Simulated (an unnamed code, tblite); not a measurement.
Cost and result up the ladder for Ti(OtBu)Cl3 (C4H9Cl3OTi) (18 atoms). Charge 0, multiplicity 1. Geometry: PBE-D4/def2-SVP.

```xyz
18

Ti    0.9121    2.1250    1.0976
O     0.7199    0.5473    0.4086
C    -0.0740   -0.4875   -0.2172
C    -1.1287    0.2095   -1.0851
C     0.8888   -1.3314   -1.0577
C    -0.7132   -1.2983    0.9142
H    -1.7482   -0.5436   -1.6114
H    -1.7940    0.8361   -0.4583
H    -0.6453    0.8599   -1.8402
H     1.3749   -0.7106   -1.8357
H     0.3347   -2.1505   -1.5575
H     1.6767   -1.7784   -0.4204
H    -1.3287   -0.6400    1.5584
H     0.0653   -1.7762    1.5408
H    -1.3628   -2.0917    0.4942
Cl    2.7504    2.1897    2.3069
Cl   -0.8877    2.4675    2.3228
Cl    0.9599    3.5732   -0.5599
```

The unnamed code on 2 threads of AMD EPYC 7R13 on a shared host and a share (18 GiB) of an NVIDIA H100 80GB HBM3; xTB runs through tblite. Times are rough, summed over both states, and most runs start from the orbitals of an earlier one. PBE0-D4/def2-TZVP serves as the yardstick here, not as an exact answer. The other state is a triplet.

The xTB rows come from tblite. HOMO above LUMO, or a gap near zero within one spin, warns that the state may not be the lowest or that an electron is smeared out.

xTB has no spin-polarisation term.

| level | functions | vertical triplet (eV) | difference from PBE0-D4/def2-TZVP (eV) | remarks |
| --- | --- | --- | --- | --- |
| PBE-D4/def2-TZVP (with forces) | 365 | 3.98 | 0.07 | gap within one spin near zero (triplet) |
| PBE0-D4/def2-TZVP | 365 | 3.92 | 0.00 | – |
| GFN2-xTB | 65 | 3.46 | -0.46 | – |
| r2SCAN-D4/def2-TZVP (with forces) | 365 | 4.01 | 0.09 | gap within one spin near zero (triplet) |
| GFN1-xTB | 74 | 3.29 | -0.63 | – |

(1) Estimate how long each takes.

Results:

(1) PBE-D4/def2-TZVP (with forces) 20 s; r2SCAN-D4/def2-TZVP (with forces) 23 s; PBE0-D4/def2-TZVP 27 s. On shared hardware such times vary by a factor of up to 3.
